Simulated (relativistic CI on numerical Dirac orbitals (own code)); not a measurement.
**Inner-shell lines of Fr73+**

Computed by Dirac-Coulomb-Breit CI, KLI orbitals optimised for each configuration, QED by a radiative potential, unscaled Slater integrals (own radial code, finite nucleus).

CI space (outside the closed core 1s2 2s2): 2p6 3s2 3p2, 2p5 3s2 3p2 3d, 2p5 3s2 3p2 4s, 2p5 3s2 3p2 4d, 2p5 3s 3p3 4s, 2p6 3s 3p3. Levels of other configurations are missing.

The table holds the strongest lines. The upper levels have an inner-shell vacancy. Auger decay, open to those above the ionisation limit, is not computed, and radiative decays to configurations outside the model are missing too. Absolute energies can be off by a few tenths of a per cent, so close lines can change order. LS names give the leading component, which can be well under half, for lower levels too. Brackets number the levels in order of energy.

| λ (Å) | Upper | Lower | A (s⁻¹) | gA (s⁻¹) |
| --- | --- | --- | --- | --- |
| 0.970081 | 2p5 3s2 3p2 3d 3D°_3 [104] | 2p6 3s2 3p2 3P_2 [6] | 1.75e+15 | 1.22e+16 |
| 0.969804 | 2p5 3s2 3p2 3d 3P°_2 [66] | 2p6 3s2 3p2 3P_1 [2] | 2.04e+15 | 1.02e+16 |
| 0.96903 | 2p5 3s2 3p2 3d 3D°_1 [23] | 2p6 3s2 3p2 3P_0 [1] | 5.26e+15 | 1.58e+16 |
| 0.968437 | 2p5 3s2 3p2 3d 1F°_3 [72] | 2p6 3s2 3p2 1D_2 [3] | 3.54e+15 | 2.48e+16 |
| 0.96821 | 2p5 3s2 3p2 3d 3P°_2 [70] | 2p6 3s2 3p2 3P_1 [2] | 2.34e+15 | 1.17e+16 |
| 0.968199 | 2p5 3s2 3p2 3d 3D°_3 [110] | 2p6 3s2 3p2 3P_2 [6] | 2.20e+15 | 1.54e+16 |
| 0.968099 | 2p5 3s2 3p2 3d 1D°_2 [74] | 2p6 3s2 3p2 1D_2 [3] | 4.70e+15 | 2.35e+16 |
| 0.967985 | 2p5 3s2 3p2 3d 3D°_1 [71] | 2p6 3s2 3p2 3P_1 [2] | 4.52e+15 | 1.36e+16 |
| 0.96787 | 2p5 3s2 3p2 3d 1P°_1 [75] | 2p6 3s2 3p2 1D_2 [3] | 4.69e+15 | 1.41e+16 |
| 0.967837 | 2p5 3s2 3p2 3d 1P°_1 [115] | 2p6 3s2 3p2 1S_0 [7] | 4.98e+15 | 1.49e+16 |
| 0.967298 | 2p5 3s2 3p2 3d 3P°_2 [112] | 2p6 3s2 3p2 3P_2 [6] | 4.71e+15 | 2.35e+16 |
| 0.96696 | 2p5 3s2 3p2 3d 3P°_1 [113] | 2p6 3s2 3p2 3P_2 [6] | 4.73e+15 | 1.42e+16 |
| 0.798123 | 2p5 3s2 3p2 3d 3G°_3 [131] | 2p6 3s2 3p2 1D_2 [3] | 2.45e+15 | 1.72e+16 |
| 0.797684 | 2p5 3s2 3p2 3d 3D°_1 [119] | 2p6 3s2 3p2 3P_0 [1] | 3.37e+15 | 1.01e+16 |
| 0.797031 | 2p5 3s2 3p2 3d 3F°_2 [194] | 2p6 3s2 3p2 3P_2 [6] | 2.46e+15 | 1.23e+16 |
| 0.796957 | 2p5 3s2 3p2 3d 3P°_1 [195] | 2p6 3s2 3p2 3P_2 [6] | 3.14e+15 | 9.41e+15 |
| 0.796737 | 2p5 3s2 3p2 3d 3P°_1 [133] | 2p6 3s2 3p2 1D_2 [3] | 3.21e+15 | 9.64e+15 |
| 0.796669 | 2p5 3s2 3p2 3d 3D°_1 [199] | 2p6 3s2 3p2 1S_0 [7] | 3.13e+15 | 9.40e+15 |
| 0.796659 | 2p5 3s2 3p2 3d 3D°_3 [196] | 2p6 3s2 3p2 3P_2 [6] | 3.34e+15 | 2.33e+16 |
| 0.634773 | 2p5 3s2 3p2 4d 3D°_3 [455] | 2p6 3s2 3p2 3P_2 [6] | 1.24e+15 | 8.67e+15 |

Cost: the calculation behind this took 3.3 s of wall time on one thread (processor not recorded).
